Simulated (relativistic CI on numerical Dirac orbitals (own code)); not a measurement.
Pa38+: q coefficients and field-shift factors

Calculated at this level of theory: Dirac-Coulomb-Breit CI, separate exchange-only KLI orbitals for each configuration, derivatives by finite differences, unscaled Slater integrals, QED left out (own radial code, finite nucleus).

Configuration list (outside the closed core [Kr] 4d10): 4f⁷.

With x = (α/α₀)² − 1 an excitation energy changes as ω = ω₀ + qx; K = 2q/ω₀ is the relative enhancement. Terms are leading LS components, so labels can repeat. The field-shift factor is F = δν/δ⟨r²⟩ for the transition from the lowest level.

Lowest level 4f⁷ ⁶P°7/2.

```csv
Level,ω₀ (cm⁻¹),q (cm⁻¹),K,F (GHz/fm²)
4f⁷ ⁸S°7/2,61898.2,21600,0.698,3.04
4f⁷ ⁶D°5/2,107065.3,44350,0.828,5.81
4f⁷ ⁴H°9/2,110957.9,34590,0.624,5.16
4f⁷ ⁴K°17/2,121678.0,36470,0.599,5.71
4f⁷ ⁴H°7/2,122419.9,74110,1.21,8.55
4f⁷ ⁶P°3/2,133352.7,70120,1.05,8.44
4f⁷ ⁶I°11/2,134427.5,47960,0.713,6.77
4f⁷ ⁶I°13/2,140810.6,47750,0.678,6.94
4f⁷ ⁶F°9/2,150027.7,56120,0.748,7.73
4f⁷ ⁶I°15/2,151464.4,67510,0.891,8.78
4f⁷ ⁴D°7/2,159750.5,79440,0.995,9.76
4f⁷ ⁶D°5/2,168963.4,67250,0.796,8.98
4f⁷ ⁶G°11/2,174020.0,51480,0.592,7.91
```

At this charge energies of transitions that change n are usually good to better than 1 %, and those within a shell (Δn = 0) to a few per cent. Terms inside the open d or f shell come out 10 to 20 % too wide with unscaled integrals.
